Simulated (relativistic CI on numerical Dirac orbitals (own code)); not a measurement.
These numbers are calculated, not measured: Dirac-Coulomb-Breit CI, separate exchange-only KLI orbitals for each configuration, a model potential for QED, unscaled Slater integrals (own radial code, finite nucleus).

The strongest absorption lines from the ground level of an ion, among the configurations computed and to levels below about 4620 eV (vacuum wavelength in Å, gf): 2.8512 (1.1), 2.8528 (0.7), 2.8544 (0.39), 6.6654 (1.1), 6.8660 (1.1), 16.693 (0.84), 16.770 (0.51), 16.772 (1.1).

Q: Which ion is it?
A. Cf LXXVII
B. Cf LXXIX
C. Cf LXXXI
D. Rf LXXXV

A: B. Cf LXXIX has 20 electrons and the ground level 3s2.3p6.3d2 3F_2; the strongest line goes to 3s2.3p5.3d2.4s 3G°_3. The pattern of lines fixes the number of electrons, and along that sequence the line energies rise steadily with the charge (about as its square where n changes within one kind of shell, about linearly where n is kept but much faster in heavy ions where fine structure, which grows about as Z⁴, sets the gap, and irregularly where shells cross), which fixes Z. Configurations outside the model, such as inner-shell arrays, can give stronger lines. At this charge energies of transitions that change n are usually good to better than 1 %, and those within a shell (Δn = 0) to a few per cent.

LS names give the leading component of a level, which can be under half, so a name can repeat, a term be missing and a line seem to break the LS rules.

The calculation behind this took 1.7 s of wall time on one thread of Arm Neoverse N1. The host was shared with other jobs.
